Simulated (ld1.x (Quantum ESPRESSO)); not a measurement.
**californium (Cf): excitation energies, all-electron against ultrasoft**

Cf, ultrasoft, made with ld1.x (Quantum ESPRESSO) 7.5 (PBE, scalar-relativistic). Core [Xe] 4f14 5d10, reference 5f10 6s2 6p6 6d0 7s0.5 7p0 (charge +1.5). Waves: 6s (bound): rcut 1.65, rcutus 1.95 bohr; 7s (bound): rcut 1.65, rcutus 1.95 bohr; 6p (bound): rcut 2.45, rcutus 2.95 bohr; 7p (bound, empty): rcut 2.45, rcutus 2.95 bohr; 6d (bound, empty): rcut 1.80, rcutus 2.45 bohr; 6d channel at 3.1 Ry: rcut 1.80, rcutus 2.45 bohr; 5f (bound): rcut 0.85, rcutus 1.05 bohr; 5f channel at 4 Ry: rcut 0.85, rcutus 1.05 bohr. Local part: all-electron potential smoothed inside 2.95 bohr (lloc = -1). Core correction: none. Augmentation charge: PSQ, inside the norm-conserving radii.

Energies are relative to the spin-unpolarised reference configuration 5f10 6s2 6p6 6d0 7s0.5 7p0; without spin polarisation the order of configurations can differ from experiment. Not all tests gave a result: test run stopped at test 7 of 7 (negative rho).

```json
{"valence configuration": "5f10 6s2 6p6 6d0 7s2 7p0", "charge": "0", "ΔE all-electron (eV)": "-11.998", "error AE − PS (meV)": "-19"}
{"valence configuration": "5f10 6s2 6p6 6d0 7s0 7p0", "charge": "+2", "ΔE all-electron (eV)": "6.924", "error AE − PS (meV)": "-17"}
{"valence configuration": "5f10 6s2 6p6 6d0 7s1.5 7p0", "charge": "+0.5", "ΔE all-electron (eV)": "-9.375", "error AE − PS (meV)": "-11"}
{"valence configuration": "5f10 6s2 6p6 6d0 7s1 7p1", "charge": "0", "ΔE all-electron (eV)": "-8.743", "error AE − PS (meV)": "-18"}
{"valence configuration": "5f10 6s2 6p6 6d0.5 7s1.5 7p0", "charge": "0", "ΔE all-electron (eV)": "-10.394", "error AE − PS (meV)": "-10"}
```

Q: What are ΔE and the potential's error for 5f10 6s2 6p6 6d0 7s1 7p0?

A: ΔE = -5.406 eV all-electron; the error (AE − PS) is -2.4 meV.

The run behind this took 2.8 s (wall time) on one thread (processor not recorded).
